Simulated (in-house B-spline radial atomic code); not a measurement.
Inner levels of astatine as electrons are removed. A shift is the extra binding of the orbital against the neutral atom ([Xe] 4f14 5d10 6s2 6p5). The density at the nucleus is averaged over the nuclear charge. Computed with a B-spline radial code for spherical atoms: Dirac-Hartree-Fock, average of the configuration, finite nuclei.

```json
{"ion": "At14+", "configuration": "[Xe] 4f14 5d3", "shift of 4p3/2 (eV)": "261.84", "shift of 4f5/2 (eV)": "261.41", "shift of 4d3/2 (eV)": "261.24", "radius of 4p3/2 (bohr)": "0.39583", "radius of 4f5/2 (bohr)": "0.40831", "radius of 4d3/2 (bohr)": "0.39785", "Σ<r²> (bohr²)": "15.745", "change of density at nucleus (bohr⁻³)": "-28.8"}
{"ion": "At15+", "configuration": "[Xe] 4f14 5d2", "shift of 4p3/2 (eV)": "289.85", "shift of 4f5/2 (eV)": "289.33", "shift of 4d3/2 (eV)": "289.11", "radius of 4p3/2 (bohr)": "0.39563", "radius of 4f5/2 (bohr)": "0.40737", "radius of 4d3/2 (bohr)": "0.39758", "Σ<r²> (bohr²)": "14.531", "change of density at nucleus (bohr⁻³)": "113.71"}
{"ion": "At16+", "configuration": "[Xe] 4f14 5d1", "shift of 4p3/2 (eV)": "?", "shift of 4f5/2 (eV)": "?", "shift of 4d3/2 (eV)": "?", "radius of 4p3/2 (bohr)": "?", "radius of 4f5/2 (bohr)": "?", "radius of 4d3/2 (bohr)": "?", "Σ<r²> (bohr²)": "?", "change of density at nucleus (bohr⁻³)": "?"}
{"ion": "At17+", "configuration": "[Xe] 4f14", "shift of 4p3/2 (eV)": "?", "shift of 4f5/2 (eV)": "?", "shift of 4d3/2 (eV)": "?", "radius of 4p3/2 (bohr)": "?", "radius of 4f5/2 (bohr)": "?", "radius of 4d3/2 (bohr)": "?", "Σ<r²> (bohr²)": "?", "change of density at nucleus (bohr⁻³)": "?"}
{"ion": "At18+", "configuration": "[Kr] 4d10 4f14 5s2 5p5", "shift of 4p3/2 (eV)": "380.08", "shift of 4f5/2 (eV)": "379.55", "shift of 4d3/2 (eV)": "379.26", "radius of 4p3/2 (bohr)": "0.39538", "radius of 4f5/2 (bohr)": "0.40397", "radius of 4d3/2 (bohr)": "0.39635", "Σ<r²> (bohr²)": "11.406", "change of density at nucleus (bohr⁻³)": "543.57"}
{"ion": "At19+", "configuration": "[Kr] 4d10 4f14 5s2 5p4", "shift of 4p3/2 (eV)": "412.85", "shift of 4f5/2 (eV)": "412.49", "shift of 4d3/2 (eV)": "412.23", "radius of 4p3/2 (bohr)": "0.39507", "radius of 4f5/2 (bohr)": "0.40258", "radius of 4d3/2 (bohr)": "0.39575", "Σ<r²> (bohr²)": "10.565", "change of density at nucleus (bohr⁻³)": "667.45"}
{"ion": "At20+", "configuration": "[Kr] 4d10 4f14 5s2 5p3", "shift of 4p3/2 (eV)": "446.11", "shift of 4f5/2 (eV)": "445.95", "shift of 4d3/2 (eV)": "445.71", "radius of 4p3/2 (bohr)": "0.39474", "radius of 4f5/2 (bohr)": "0.40118", "radius of 4d3/2 (bohr)": "0.39512", "Σ<r²> (bohr²)": "9.7522", "change of density at nucleus (bohr⁻³)": "793.77"}
{"ion": "At21+", "configuration": "[Kr] 4d10 4f14 5s2 5p2", "shift of 4p3/2 (eV)": "479.86", "shift of 4f5/2 (eV)": "479.9", "shift of 4d3/2 (eV)": "479.68", "radius of 4p3/2 (bohr)": "0.39439", "radius of 4f5/2 (bohr)": "0.39976", "radius of 4d3/2 (bohr)": "0.39447", "Σ<r²> (bohr²)": "8.966", "change of density at nucleus (bohr⁻³)": "922.46"}
{"ion": "At22+", "configuration": "[Kr] 4d10 4f14 5s2 5p1", "shift of 4p3/2 (eV)": "514.09", "shift of 4f5/2 (eV)": "514.36", "shift of 4d3/2 (eV)": "514.14", "radius of 4p3/2 (bohr)": "0.39402", "radius of 4f5/2 (bohr)": "0.39833", "radius of 4d3/2 (bohr)": "0.39379", "Σ<r²> (bohr²)": "8.2049", "change of density at nucleus (bohr⁻³)": "1053.09"}
{"ion": "At23+", "configuration": "[Kr] 4d10 4f14 5s2", "shift of 4p3/2 (eV)": "548.79", "shift of 4f5/2 (eV)": "549.3", "shift of 4d3/2 (eV)": "549.08", "radius of 4p3/2 (bohr)": "0.39363", "radius of 4f5/2 (bohr)": "0.39688", "radius of 4d3/2 (bohr)": "0.3931", "Σ<r²> (bohr²)": "7.4676", "change of density at nucleus (bohr⁻³)": "1186.19"}
{"ion": "At24+", "configuration": "[Kr] 4d10 4f14 5s1", "shift of 4p3/2 (eV)": "585.89", "shift of 4f5/2 (eV)": "586.56", "shift of 4d3/2 (eV)": "586.36", "radius of 4p3/2 (bohr)": "0.39299", "radius of 4f5/2 (bohr)": "0.39524", "radius of 4d3/2 (bohr)": "0.39228", "Σ<r²> (bohr²)": "6.8384", "change of density at nucleus (bohr⁻³)": "-2177.92"}
{"ion": "At25+", "configuration": "[Kr] 4d10 4f14", "shift of 4p3/2 (eV)": "623.44", "shift of 4f5/2 (eV)": "624.3", "shift of 4d3/2 (eV)": "624.09", "radius of 4p3/2 (bohr)": "0.39234", "radius of 4f5/2 (bohr)": "0.39359", "radius of 4d3/2 (bohr)": "0.39145", "Σ<r²> (bohr²)": "6.2266", "change of density at nucleus (bohr⁻³)": "-5680.65"}
{"ion": "At26+", "configuration": "[Kr] 4d10 4f13", "shift of 4p3/2 (eV)": "?", "shift of 4f5/2 (eV)": "?", "shift of 4d3/2 (eV)": "?", "radius of 4p3/2 (bohr)": "?", "radius of 4f5/2 (bohr)": "?", "radius of 4d3/2 (bohr)": "?", "Σ<r²> (bohr²)": "?", "change of density at nucleus (bohr⁻³)": "?"}
{"ion": "At27+", "configuration": "[Kr] 4d10 4f12", "shift of 4p3/2 (eV)": "728.95", "shift of 4f5/2 (eV)": "732.07", "shift of 4d3/2 (eV)": "728.58", "radius of 4p3/2 (bohr)": "0.38851", "radius of 4f5/2 (bohr)": "0.38332", "radius of 4d3/2 (bohr)": "0.38622", "Σ<r²> (bohr²)": "5.6616", "change of density at nucleus (bohr⁻³)": "-5219.88"}
{"ion": "At28+", "configuration": "[Kr] 4d10 4f11", "shift of 4p3/2 (eV)": "783.09", "shift of 4f5/2 (eV)": "787.66", "shift of 4d3/2 (eV)": "782.28", "radius of 4p3/2 (bohr)": "0.38655", "radius of 4f5/2 (bohr)": "0.37846", "radius of 4d3/2 (bohr)": "0.38359", "Σ<r²> (bohr²)": "5.3993", "change of density at nucleus (bohr⁻³)": "-4968.57"}
```

(1) Fill in the row of At16+.

(2) Fill in the row of At17+.

(3) Fill in the row of At26+.

Results:

(1) shift of 4p3/2 (eV): 318.5; shift of 4f5/2 (eV): 317.9; shift of 4d3/2 (eV): 317.63; radius of 4p3/2 (bohr): 0.39541; radius of 4f5/2 (bohr): 0.40638; radius of 4d3/2 (bohr): 0.39727; Σ<r²> (bohr²): 13.376; change of density at nucleus (bohr⁻³): 264.09.

(2) shift of 4p3/2 (eV): 347.81; shift of 4f5/2 (eV): 347.12; shift of 4d3/2 (eV): 346.79; radius of 4p3/2 (bohr): 0.39517; radius of 4f5/2 (bohr): 0.40534; radius of 4d3/2 (bohr): 0.39694; Σ<r²> (bohr²): 12.277; change of density at nucleus (bohr⁻³): 421.99.

(3) shift of 4p3/2 (eV): 675.72; shift of 4f5/2 (eV): 677.61; shift of 4d3/2 (eV): 675.84; radius of 4p3/2 (bohr): 0.39044; radius of 4f5/2 (bohr): 0.38836; radius of 4d3/2 (bohr): 0.38884; Σ<r²> (bohr²): 5.937; change of density at nucleus (bohr⁻³): -5457.31.

Time and hardware: 16 timed runs behind this took 0.81 to 2.1 s of wall time each (median 1.3 s), on one thread (processor not recorded).
